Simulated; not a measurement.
Input (CCSD(T)/cc-pwCVTZ):
A basis named .json is the Basis Set Exchange file of that set.

Input:
```yaml
crystal:
  periodic: [false, false, false]
  atoms:
    - {symbol: C, position_ang: [-2.67638851, -0.66815493, -0.33848528]}
    - {symbol: C, position_ang: [-1.46826120, 0.04972244, 0.25989300]}
    - {symbol: C, position_ang: [-0.19620114, -0.06175568, -0.56633806]}
    - {symbol: C, position_ang: [1.04087390, 0.47501431, 0.22864020]}
    - {symbol: C, position_ang: [2.29018034, 0.35586680, -0.69314593]}
    - {symbol: O, position_ang: [1.20106381, -0.12174615, 1.40433802]}
    - {symbol: H, position_ang: [-2.47371594, -1.73753657, -0.45408812]}
    - {symbol: H, position_ang: [-3.56860072, -0.56624322, 0.29036767]}
    - {symbol: H, position_ang: [-2.92587197, -0.27788499, -1.33148924]}
    - {symbol: H, position_ang: [-1.22426598, -0.34978886, 1.24808990]}
    - {symbol: H, position_ang: [-1.70953412, 1.11101196, 0.40397911]}
    - {symbol: H, position_ang: [-0.31539770, 0.46560103, -1.52680895]}
    - {symbol: H, position_ang: [-0.00316860, -1.12111823, -0.78853870]}
    - {symbol: H, position_ang: [0.84927038, 1.60040647, 0.29152175]}
    - {symbol: H, position_ang: [3.15465602, 0.77766502, -0.17304697]}
    - {symbol: H, position_ang: [2.16973216, 0.87226964, -1.65815333]}
    - {symbol: H, position_ang: [2.49716548, -0.70457063, -0.87992087]}
basis:
  gaussian:
    orbitals: cc-pwCVTZ.json
total_charge: -1
magnetization: {spin_polarized: false}
correlation: {method: ccsd_t, electrons: outside_noble_gas}
```

Output:

```
Functional definition: HF
integrals: 6.67 GiB planned
2363 factors; integrals over basis functions are off by at most 1.0e-3 eV
2.64 GiB of device memory are held for the factors and their scratch space
mean field: 2.81 GiB planned
mean field evaluation 1: about -7360.0203 eV, gradient 4.2e1 eV
mean field evaluation 2: about -7360.4970 eV, gradient 4.2e1 eV
mean field evaluation 4: about -7364.8482 eV, gradient 6.6e0 eV
mean field evaluation 8: about -7364.9650 eV, gradient 3.4e-1 eV
mean field evaluation 16: about -7364.9655 eV, gradient 2.3e-6 eV
mean field -7364.96547962 eV, -270.6574892233 hartree, gradient 2.3e-6 eV, S^2 0.000000; 0 other end points of the search recorded, 0 dependent functions left out
6 core orbitals not correlated
reference -7364.96547962 eV, -270.6574892233 hartree; 19, 19 occupied and 387, 387 virtual orbitals, 2363 factors
second order -31.51546082 eV of doubles, -0.00000000 eV of singles
coupled cluster: 43.97 GiB planned
cycle   1  -31.89604248 eV  change   -3.8e-1 eV  update   1.3e-1
cycle   2  -32.62064740 eV  change   -7.2e-1 eV  update   4.2e-2
cycle   3  -32.82841876 eV  change   -2.1e-1 eV  update   2.7e-2
cycle   4  -32.83184331 eV  change   -3.4e-3 eV  update   8.1e-3
cycle   5  -32.82610328 eV  change    5.7e-3 eV  update   5.2e-3
cycle   6  -32.82739084 eV  change   -1.3e-3 eV  update   2.5e-3
cycle   7  -32.82748866 eV  change   -9.8e-5 eV  update   1.0e-3
cycle   8  -32.82709217 eV  change    4.0e-4 eV  update   4.2e-4
cycle   9  -32.82704765 eV  change    4.5e-5 eV  update   1.5e-4
cycle  10  -32.82723447 eV  change   -1.9e-4 eV  update   7.7e-5
cycle  11  -32.82713269 eV  change    1.0e-4 eV  update   3.7e-5
cycle  12  -32.82711493 eV  change    1.8e-5 eV  update   1.5e-5
perturbative correction -1.37551449 eV, -0.0505492252 hartree
Total energy: -7399.16810904 eV, -271.9144126709 hartree
```

It need not be the lowest isomer of its formula. Whether it binds its extra electron was not tested at this geometry.
